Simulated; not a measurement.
The numbers below are computed, except where a source is named.
All-electron atom: Pm V in [Xe] 4f3. Level of theory: Dirac Kohn-Sham, PBE, spin-unpolarised, spherical densities, point nucleus; open shells fill j = l - 1/2 first (a radial shooting solver on a logarithmic mesh with Libxc functionals).

Normalised radial functions P(r) = r R(r) (large component), r in bohr:

r            4d3/2    4d5/2   4f7/2
0.0008246   0.0000   0.0000  0.0000
0.00126     0.0000   0.0000  0.0000
0.001941    0.0001   0.0000  0.0000
0.002966    0.0002   0.0001  0.0000
0.004568    0.0006   0.0004  0.0000
0.006981    0.0018   0.0013  0.0000
0.01075     0.0054   0.0043  0.0000
0.01643     0.0159   0.0135  0.0001
0.02511     0.0452   0.0402  0.0006
0.03867     0.1213   0.1116  0.0030
0.05909     0.2829   0.2673  0.0123
0.09102     0.5500   0.5313  0.0462
0.1391      0.7672   0.7580  0.1441
0.2142      0.5384   0.5557  0.3708
0.3274     -0.3626  -0.3237  0.7206
0.5003     -1.2561  -1.2318  1.0264
0.7706     -1.1639  -1.1740  1.0212
1.177      -0.4761  -0.4933  0.7078
1.814      -0.0764  -0.0820  0.3257
2.771      -0.0037  -0.0041  0.0864
4.269      0.0000  0.0000  0.0090
6.523      0.0000  0.0000  0.0002

4d3/2: eigenvalue -176.56 eV, 1 radial node at r = 0.283 bohr, <r> = 0.674 bohr, 90 % of the charge inside 1.01 bohr. 4d5/2: eigenvalue -172.08 eV, 1 radial node at r = 0.287 bohr, <r> = 0.684 bohr, 90 % of the charge inside 1.03 bohr. 4f7/2 (empty): eigenvalue -50.475 eV, 0 radial nodes, <r> = 0.877 bohr, 90 % of the charge inside 1.46 bohr.

Time and hardware: the run behind this took 0.16 s of wall time on one thread (processor not recorded).
